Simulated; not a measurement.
Reactions of CH10BNSi2, SMILES `CB(N)[SiH2][SiH3]`.

Calculated with an electronic-structure code (gas phase, PBE0-D4/def2-TZVP geometries, no zero-point term in ΔE). CBS: MP2 limit from def2 TZ/QZ plus the TZ coupled-cluster correction, frozen cores. This one scheme is used for every species. DFT in def2-TZVPP. For Br outer-core shells are correlated without core-valence functions, which leaves a few kJ/mol of doubt a bond. Scalar relativity is left out up to krypton. One conformer a species, not always the lowest.

```csv
reaction,ωB97M-V (kJ/mol),B2PLYP (kJ/mol),MP2/CBS(def2) (kJ/mol)
`CB(N)[SiH2][SiH3]` + `C[Si](O)(O)Br` → `C[Si](O)(Br)O[SiH3]` + `CB(N)[SiH3]`,-98,-101,-103
`CB(N)[SiH2][SiH3]` + `FCO[SiH3]` → `FC([SiH3])O[SiH3]` + `CB(N)[SiH3]`,33,36,37
`CB(N)[SiH2][SiH3]` + NH₃ → `CB(N)N` + `[SiH3][SiH3]`,-99,-102,-97
`CB(N)[SiH2][SiH3]` + HCl → `CB(N)Cl` + `[SiH3][SiH3]`,-108,-110,-109
`CB(N)[SiH2][SiH3]` + `CC(=N)N` → `CNC(C)=N` + `NB[SiH2][SiH3]`,64,61,65
`CB(N)[SiH2][SiH3]` + `O[SiH2]O` → `O[SiH2]O[SiH2][SiH3]` + `CBN`,-108,-111,-110
```

Task: Give the CCSD(T)/CBS values in the same order. (Best estimate.)

Result: The calculation gave: -97, 39, -94, -103, 63, -106 kJ/mol.

Largest T1 diagnostic: 0.014, for `NB[SiH2][SiH3]`.

Wall-clock times of runs on species here: PBE0-D4/def2-TZVP vibrational analysis (11 runs), 1.5 s to 3.9 min each. They ran on 2 to 4 threads of AMD EPYC 7R13 or Arm Neoverse V1 (where recorded), plus one NVIDIA H100 GPU for one of the runs. Some shared hosts and GPUs; development build.
